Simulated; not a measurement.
C₄H₇Cu⁺, that is Cu(C2H4)(vinyl) with one electron fewer. The state is a doublet with charge 1. Geometry r2SCAN-D4/def2-SVP, that of the neutral singlet.

```
atom   x (Å)   y (Å)   z (Å)
 Cu1   0.187   0.094  -0.229
  C2  -1.099   0.732  -1.693
  C3  -0.724   1.800  -0.913
  H4  -0.587   0.507  -2.636
  H5  -2.032   0.188  -1.504
  H6  -1.345   2.142  -0.077
  H7   0.100   2.461  -1.209
  C8   1.243  -1.061   0.838
  C9   0.788  -1.679   1.948
 H10   2.299  -1.282   0.598
 H11  -0.242  -1.556   2.314
 H12   1.413  -2.347   2.563
```

Estimate the α-spin orbital energies around the gap (eV) with PBE-D4/def2-TZVP, r2SCAN-D4/def2-TZVP, PBE0-D4/def2-TZVP.


```tsv
orbital	PBE-D4/def2-TZVP	r2SCAN-D4/def2-TZVP	PBE0-D4/def2-TZVP
HOMO−5	-13.27	-13.53	-15.31
HOMO−4	-13.02	-13.30	-15.18
HOMO−3	-12.87	-13.16	-15.08
HOMO−2	-12.87	-13.13	-14.52
HOMO−1	-11.94	-12.22	-13.33
HOMO	-11.70	-11.83	-12.77
LUMO	-7.93	-7.78	-6.97
LUMO+1	-5.97	-5.68	-4.80
LUMO+2	-5.05	-4.64	-4.21
LUMO+3	-4.73	-4.38	-3.79
LUMO+4	-3.17	-2.48	-2.25
LUMO+5	-3.00	-2.26	-2.13
β HOMO	-11.60	-11.78	-12.65
β LUMO	-11.15	-10.93	-10.01
```

Wall time of the runs with 12 atoms in the input: PBE-D4/def2-TZVP single point, 6 s; r2SCAN-D4/def2-TZVP single point, 14 s; PBE0-D4/def2-TZVP single point, 16 s. They ran on 2 threads of AMD EPYC 7R13. This isn't a like-for-like benchmark. The hosts were shared, so the times are rough. The program was a development build.
